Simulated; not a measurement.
Reactions of CH$_{8}$O$_{4}$Si$_{2}$ (`CO[SiH](O)[SiH](O)O`).

Computed with an electronic-structure code on PBE0-D4/def2-TZVP structures; ΔE is electronic, products minus reactants. CCSD(T)/CBS adds triple-zeta CCSD(T) − MP2 to the extrapolated MP2 energy (def2 sets, frozen cores). This one scheme is used for every species. For Br, Ga, Ge outer-core shells are correlated without core-valence functions, which leaves a few kJ/mol of doubt a bond. Scalar relativity is left out up to krypton. Each species was taken in one conformer, which may not be the lowest.

| reaction | HF/CBS(def2) (eV) |
| --- | --- |
| `CO[SiH](O)[SiH](O)O` + `[GeH3][Br]` → `CO[SiH](O)Br` + `O[SiH](O)[GeH3]` | -0.48 |
| `CO[SiH](O)[SiH](O)O` + `[SiH3][SiH2]S` → `O[SiH](O)[SiH2][SiH3]` + `CO[SiH](O)S` | -0.34 |
| `CO[SiH](O)[SiH](O)O` + `C[SiH](O)O[SiH2]O` → `C[SiH](O)O[SiH](O)O` + `CO[SiH](O)[SiH2]O` | -0.23 |
| `CO[SiH](O)[SiH](O)O` + `CN([SiH3])[SiH2]O` → `CO[SiH](O)[SiH2]O` + `CN([SiH3])[SiH](O)O` | -0.12 |
| `CO[SiH](O)[SiH](O)O` + `C=C[SiH2][GeH3]` → `C=C[SiH](O)[SiH](O)O` + `CO[SiH2][GeH3]` | 0.22 |
| `CO[SiH](O)[SiH](O)O` + `[OH][GaH2]` → `O[SiH](O)O` + `CO[SiH](O)[GaH2]` | -0.91 |
| `CO[SiH](O)[SiH](O)O` + `C=CC` → `C=C[SiH](O)O` + `CO[SiH](C)O` | -0.82 |
| `CO[SiH](O)[SiH](O)O` + HCl → `CO[SiH](O)Cl` + `O[SiH2]O` | -1.70 |
| `CO[SiH](O)[SiH](O)O` + `O[SiH2][O][GeH3]` → `CO[SiH](O)O[SiH2]O` + `O[SiH](O)[GeH3]` | -1.35 |
| `CO[SiH](O)[SiH](O)O` + CH₄ → `O[SiH2]O` + `CO[SiH](C)O` | -0.42 |

**Question.** Give the CCSD(T)/CBS values in the same order. (Estimate.)

**Answer.** Computed: -0.67, -0.41, -0.21, -0.12, 0.15, -0.83, -0.81, -1.50, -1.44, -0.32 eV.

Largest T1 diagnostic: 0.015, for `[OH][GaH2]`.

Wall-clock times of runs on species here (2 to 15 atoms): PBE0-D4/def2-TZVP relaxation (27 runs), 0.65 s to 2.1 min each on 2 to 4 threads, plus one NVIDIA H100 GPU for 12 of the runs; PBE0-D4/def2-TZVP vibrational analysis (13 runs), 1.5 s to 2.8 min each on 2 to 4 threads, plus one NVIDIA H100 GPU for one of the runs. They ran on various AMD EPYC, Arm Neoverse and Intel Xeon processors (where recorded). Some hosts and some GPUs were shared, and the program was a development build.
